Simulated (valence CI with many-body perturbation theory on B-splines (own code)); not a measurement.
**Ladder of approximations for Mc⁴⁹⁺**

Calculated by configuration interaction combined with many-body perturbation theory (CI+MBPT): six valence electrons over a frozen Dirac-Fock core [Kr] 4d10 4f14, a basis of 9 s, 9 p, 8 d, 6 f, 3 g, 1 h functions for each j, with the one-electron correlation potential Σ1 (screened to all orders), the two-electron term Σ2, the three-electron term Σ3, Breit, model QED; selected single and double excitations, second order for the rest, scaled by the run's own slope (own B-spline code, finite nucleus).

No measured spectrum was set against this ion. As an estimate, large intervals hold to a few tenths of a per cent, small ones and those within an open d or f shell to about a per cent. The list stops below the first excitations out of the core. The start configuration was taken from a lighter ion of the sequence.

Each rung adds one term. CI alone is the Dirac-Coulomb CI over the frozen core; QED comes last and gives the full result, which names the levels. Energies are above (5s^2 5p1/2^2 5p3/2^2) J=2 on the same rung, in eV.

Levels are named by their leading jj configuration (3d3/2^4 stands for four electrons in 3d with j = 3/2), which in mixed levels can hold well under half, so a name can repeat and another be missing.

```tsv
Level	CI alone	Σ1	Σ2	Σ3	Breit	QED	Full
(5s^2 5p1/2^2 5p3/2^2) J=0	8.41	+0.003	-0.232	-0.037	+0.039	+0.001	8.18
(5s^2 5p1/2^2 5p3/2 5d3/2) J=2	178.93	+0.125	+0.055	+0.031	-0.190	-0.640	178.31
(5s^2 5p1/2^2 5p3/2 5d3/2) J=0	181.38	+0.126	-0.030	+0.033	-0.134	-0.640	180.74
(5s^2 5p1/2^2 5p3/2 5d3/2) J=1	182.71	+0.128	-0.167	+0.031	-0.183	-0.642	181.88
(5s^2 5p1/2^2 5p3/2 5d3/2) J=3	182.83	+0.128	+0.010	+0.010	-0.225	-0.639	182.12
(5s^2 5p1/2^2 5p3/2 5d5/2) J=4	231.87	+0.347	+0.181	+0.033	-0.876	-0.542	231.01
(5s^2 5p1/2^2 5p3/2 5d5/2) J=2	236.84	+0.352	-0.334	+0.051	-0.862	-0.546	235.51
(5s^2 5p1/2^2 5p3/2 5d5/2) J=3	246.74	+0.356	-1.180	+0.039	-0.875	-0.542	244.54
(5s^2 5p1/2^2 5p3/2 5d5/2) J=1	249.84	+0.357	-0.898	-0.006	-0.820	-0.541	247.93
(5s^2 5p1/2 5p3/2^3) J=1	318.81	+1.290	+1.239	+0.068	-3.416	-0.005	317.98
(5s^2 5p1/2 5p3/2^3) J=2	322.46	+1.288	+1.176	+0.039	-3.466	-0.006	321.49
(5s^2 5p1/2^2 5d3/2^2) J=2	360.90	+0.252	-0.002	+0.049	-0.378	-1.283	359.54
(5s^2 5p1/2^2 5d3/2^2) J=0	369.29	+0.255	-0.274	+0.012	-0.319	-1.282	367.69
```

The middle columns are the shifts that each term adds.

Question: How does the ionisation energy move along the ladder, and which term matters most?

Answer: CI alone 2149.5, + Σ1 2151.9, + Σ2 2153.5, + Σ3 2153.1, + Breit 2151.2, + QED 2150.7 eV. The largest step is Σ1, 2.3 eV.

Cost: the run behind this took 9.2 min of wall time on one thread of Intel Xeon at 2.3 GHz. The host was shared, so the time is rough.
